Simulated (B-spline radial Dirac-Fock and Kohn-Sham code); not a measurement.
# Electron momentum distribution of Hs³⁸⁺: Compton profiles

System: hassium as Hs³⁸⁺, configuration 1s2 2s2 2p6 3s2 3p6 3d10 4s2 4p6 4d10 4f14 5s2 5p6 5d2 (predicted ground configuration).

These are calculated numbers from an atomic code on a B-spline grid; the model is the impulse approximation on relativistic Hartree-Fock (Dirac-Fock) wave functions, averaged over the configuration. pz is in atomic units of momentum; subshell profiles are per electron, for a selection of subshells; open shells are spread over both j values by their weights.

```tsv
pz	J total	J 4s1/2	J 4p1/2	J 5p3/2	J 5d5/2
0	3.163	0.0861	0.0538	0.108	0.0861
0.43	3.154	0.0855	0.0538	0.108	0.0861
0.63	3.143	0.0847	0.0538	0.108	0.0861
0.9	3.122	0.0833	0.0538	0.108	0.0861
1.3	3.076	0.0803	0.0537	0.106	0.0860
1.9	2.972	0.0743	0.0535	0.100	0.0854
2.7	2.774	0.0639	0.0527	0.0832	0.0817
3.9	2.412	0.0466	0.0498	0.0481	0.0655
5.7	1.954	0.0247	0.0409	0.0163	0.0288
8.2	1.526	0.0113	0.0238	0.0126	0.00794
12	0.9606	0.00959	0.00711	0.00401	0.00602
17	0.5363	0.00521	0.00407	0.00161	0.00133
25	0.2505	0.00106	0.00244	0.000645	0.000630
35	0.1159	0.000866	0.000467	0.000125	0.000346
51	0.04446	0.000213	0.000222	9.82e-05	6.12e-05
74	0.01633	3.07e-05	0.000139	3.13e-05	5.44e-06
110	0.005798	2.55e-05	4.00e-05	4.50e-06	< 1e-6
```

J(0) = 3.163. The 5p3/2 subshell gives the largest part, 14 %.

Mean momentum ⟨p⟩ by subshell (a.u.): 1s1/2 159, 2s1/2 56.1, 2p1/2 71.7, 2p3/2 50.1, 3s1/2 26.6, 3p1/2 31.6, 3p3/2 25.2, 3d3/2 30.2, 3d5/2 28.6, 4s1/2 14.5, 4p1/2 16.3, 4p3/2 13.8, 4d3/2 15.6, 4d5/2 15.0, 4f5/2 16.8, 4f7/2 16.5, 5s1/2 8.45, 5p1/2 9.22, 5p3/2 8.20, 5d3/2 8.92, 5d5/2 8.67.
